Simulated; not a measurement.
Consider the ligand exchange at the Si–F bond: `O[SiH](O)C[SiH](O)F` + HCl → `O[SiH](O)C[SiH](O)Cl` + H–F.

Computed with an electronic-structure code on PBE0-D4/def2-TZVP structures; ΔE is electronic, products minus reactants. CBS: MP2 limit from def2 TZ/QZ plus the TZ coupled-cluster correction, frozen cores. This one scheme is used for every species. DFT in def2-TZVPP. B3LYP here is the variant with VWN-RPA as its local correlation; programs differ in this. One conformer a species, not always the lowest.

| level | ΔE (kcal/mol) | difference from CCSD(T)/CBS |
| --- | --- | --- |
| PBE-D4 | 8.6 | -1.4 |
| ωB97X-V | 11.1 | 1.1 |
| B2PLYP | 12.1 | 2.1 |
| PBE | 9.9 | -0.1 |
| B3LYP | 13.0 | 3.0 |
| HF/def2-TZVPP | 14.5 | 4.5 |
| SCS-MP2/def2-TZVPP | 11.2 | 1.2 |
| CCSD/def2-TZVPP | 11.9 | 1.9 |
| CCSD(T)/def2-TZVPP | 11.2 | 1.2 |
| CCSD/CBS(def2) | 10.8 | 0.8 |
| CCSD(T)/CBS | 10.0 | 0 |

Largest T1 diagnostic among the species: 0.012.

In def2-TZVPP, CCSD(T) changes the Hartree–Fock value by −3.4 kcal/mol (the triples alone add −0.8 kcal/mol) and MP2 changes it by −5.0 kcal/mol. The D4 term adds −2.2 kcal/mol with B3LYP and −1.2 kcal/mol with PBE0; it sums over pairs of atoms, weighted by their polarisabilities, and B3LYP, whose exchange is more repulsive, gets the larger term.

CCSD(T)/CBS has its own doubt, a few kJ/mol and more with outer-core shells, so smaller differences from it don't rank the levels.

Wall-clock times of runs on species here (2 to 14 atoms): PBE0-D4/def2-TZVPP single point (4 runs), 0.15 to 9.5 s each on 2 threads, plus one NVIDIA H100 GPU for 2 of the runs; PBE0-D4/def2-TZVP relaxation (4 runs), 0.65 to 84 s each on 2 threads, plus one NVIDIA H100 GPU for 2 of the runs. The processor was AMD EPYC 7R13 (where recorded). Some hosts and some GPUs were shared with other jobs. The program was a development build.
